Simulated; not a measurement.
Species: Th LXXXVII. Configuration: [He] 2s2 (the NIST ground configuration).

All-electron calculation, scalar-relativistic Kohn-Sham, PBEsol, spin-unpolarised, spherical densities, point nucleus. Program: a radial shooting solver on a logarithmic mesh with Libxc functionals.

Energy parts (Ry):
| part | energy |
|---|---|
| total | -22886.0686 |
| kinetic | 29905.5579 |
| electron-nucleus | -53136.4744 |
| Hartree | 518.1707 |
| exchange-correlation | -173.3228 |

Orbitals (lengths in bohr, moments of r in powers of bohr; <r^-3> diverges for s and p1/2):
1s: occ. 2; eigenvalue (Ry) -8957.776; <1/r> 118.6; <r^4> 2.153e-07
2s: occ. 2; eigenvalue (Ry) -2251.091; <1/r> 29.01; <r^4> 0.00002573

The highest occupied level is 2s at -30628 eV. Summed over all electrons, <r^2> = 0.008291 bohr^2, which gives a Langevin (diamagnetic) susceptibility term of -0.00657 x 10^-6 cm^3/mol. For comparison, the ionisation energy in NIST's Atomic Spectra Database is 30680 eV (theoretical). In exact Kohn-Sham theory the highest level is minus the ionisation energy, but local and semilocal functionals leave it too shallow, through self-interaction and a potential that decays too fast; potentials with the right tail come closer. The density falls to 0.001 e/bohr^3 at r = 0.23 bohr.

Beside tabulated values, note that scalar-relativistic runs lack spin-orbit coupling.

The run behind this needed 0.03 s on one thread (processor not recorded).
